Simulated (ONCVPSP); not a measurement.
## mercury (Hg): what ONCVPSP 4.0.1 does with a changed input

Command:

```bash
oncvpsp.x < Hg.dat > Hg.out
```

Input:

```
# ATOM AND REFERENCE CONFIGURATION
# atsym  z   nc   nv     iexc    psfile
  Hg 80.00   10    5        4      upf
#
#   n    l    f
    1    0    2.00
    2    0    2.00
    2    1    6.00
    3    0    2.00
    3    1    6.00
    3    2   10.00
    4    0    2.00
    4    1    6.00
    4    2   10.00
    4    3   14.00
    5    0    2.00
    5    1    6.00
    5    2   10.00
    6    0    1.00
    6    1    1.00
#
# PSEUDOPOTENTIAL AND OPTIMIZATION
# lmax
    2
#
#   l,   rc,      ep,       ncon, nbas, qcut
    0    1.40    0.00    4    6   11.30
    1    1.85    0.00    4    8   25.00
    2    1.85    0.00    5    9    7.00
#
# LOCAL POTENTIAL
# lloc, lpopt,  rc(5),   dvloc0
    4    5    0.95    2.00
#
# VANDERBILT-KLEINMAN-BYLANDER PROJECTORs
# l, nproj, debl
    0    3    4.00
    1    2    3.90
    2    2    3.70
#
# MODEL CORE CHARGE
# icmod, fcfact, rcfact
    3    3.75    1.25
#
# LOG DERIVATIVE ANALYSIS
# epsh1, epsh2, depsh
   -6.00    5.00    0.04
#
# OUTPUT GRID
# rlmax, drl
    6.00    0.01
#
# TEST CONFIGURATIONS
# ncnf
    4
# nvcnf
#   n    l    f
    5
    5    0    2.00
    5    1    6.00
    5    2   10.00
    6    0    2.00
    6    1    0.00
#
    5
    5    0    2.00
    5    1    6.00
    5    2   10.00
    6    0    1.00
    6    1    0.00
#
    5
    5    0    2.00
    5    1    6.00
    5    2   10.00
    6    0    0.00
    6    1    0.00
#
    5
    5    0    2.00
    5    1    5.00
    5    2   10.00
    6    0    2.00
    6    1    0.00
#
```

This is an input that runs to its end, with one change: qcut of l = 1 set to 25.00. The unchanged file is no sound one. Note: no bound ghost flagged; GHOST(+) flagged for s at 135.0 eV.

Q: How does the run end?

A: The program stops during the generation: "ERROR pspot: first pseudo wave function has node, program will stop".

```
    Fraction of norm inside rc  0.067069
    Optimizing pswf for qcut=  11.30 a_B^-1,  ecut=  63.82 Ha
    Residual kinetic energy error=  2.31D-07 Ha

    Energy error per electron        Cutoff
         Ha          eV             Ha
         0.01000     0.27211       30.21
         0.00100     0.02721       39.91
         0.00010     0.00272       47.82
         0.00001     0.00027       54.62

Calculating optimized projector #   1

 for l=   1

    Fraction of norm inside rc  0.973644
    Optimizing pswf for qcut=  25.00 a_B^-1,  ecut= 312.50 Ha
    Residual kinetic energy error= -3.79D-01 Ha
 ERROR pspot:  first pseudo wave function has node,          program will stop
 ERROR pspot: try changing psp parameters for this l
```

Run times: of two timed runs behind this (1 unconverged or failed), the shorter lasted 0.56 s of wall time and the longer 5.6 s, on one thread (processor not recorded).
